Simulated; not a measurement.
Reaction (redistribution): `CN([SiH3])[AsH2]` + `C[SiH2][SiH2][SiH2]F` → `C[SiH2][SiH2][AsH2]` + `CN([SiH3])[SiH2]F`

Computed with an electronic-structure code on PBE0-D4/def2-TZVP structures; ΔE is electronic, products minus reactants. CCSD(T)/CBS is the MP2 limit (def2-TZVPP, def2-QZVPP) plus CCSD(T) − MP2 in def2-TZVPP, frozen cores. DFT in def2-TZVPP. B3LYP here is the variant with VWN-RPA as its local correlation; programs differ in this. For As outer-core shells are correlated without core-valence functions, which leaves a few kJ/mol of doubt a bond. Scalar relativity is left out up to krypton. Each species was taken in one conformer, which may not be the lowest.

```
             level  ΔE (kcal/mol)
            PBE-D4          -31.5
          B3LYP-D4          -33.5
            B2PLYP          -34.5
               PBE          -31.6
            r2SCAN          -34.5
    MP2/def2-TZVPP          -36.1
     HF/def2-QZVPP          -36.0
SCS-MP2/def2-QZVPP          -35.4
```

(1) What does CCSD(T)/CBS give? (An estimate is asked.)

Largest T1 diagnostic among the species: 0.012.

Results:

(1) Computed: -35.2 kcal/mol. The listed levels differ from it by 3.7, 1.7, 0.7, 3.6, 0.7, -0.9, -0.8, -0.2 kcal/mol.

From PBE to PBE0 (25 % exact exchange), in def2-TZVPP and without D4, ΔE moves by −1.8 kcal/mol.

CCSD(T)/CBS has its own doubt, a few kJ/mol and more with outer-core shells, so smaller differences from it don't rank the levels.

Wall times of runs on species here (12 to 14 atoms): PBE-D4/def2-TZVPP single point (4 runs), 2.1 to 3.1 s each on 2 to 4 threads, plus one NVIDIA H100 GPU for one of the runs; CCSD(T)/def2-TZVPP single point (4 runs), 7 s to 5 min each on 2 to 4 threads, plus one NVIDIA H100 GPU for one of the runs. They ran on various AMD EPYC, Arm Neoverse and Intel Xeon processors. The hosts and some GPUs were shared with other jobs. The program was a development build.
